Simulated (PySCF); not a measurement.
FGe, SMILES [F][Ge] (connectivity only; charge and spin as stated), charge +1, multiplicity 1. Heavy atoms are numbered as in [F:1][Ge:2].

Geometry optimised at PBE-D3(BJ)/def2-TZVPD. The multiplicity is an assumed one; other spin states were not compared.

Level of theory: PySCF with r2SCAN/def2-TZVPD.

Mulliken values depend strongly on the basis, most of all with diffuse functions as here. ESP charges are fitted to the potential on shells at 1.4 to 2.0 van der Waals radii. Atomic charges (e), one atom of each kind:

| atom | IAO | ESP fit | meta-Löwdin | Mulliken |
|---|---|---|---|---|
| F1 | … | -0.15 | -0.34 | -0.16 |
| Ge2 | … | 1.15 | 1.34 | 1.16 |

Task: Some entries are withheld; supply them. (The exact figures need the calculation; the answer reports its results.)

Result: 
- F1, IAO: -0.37
- Ge2, IAO: 1.37
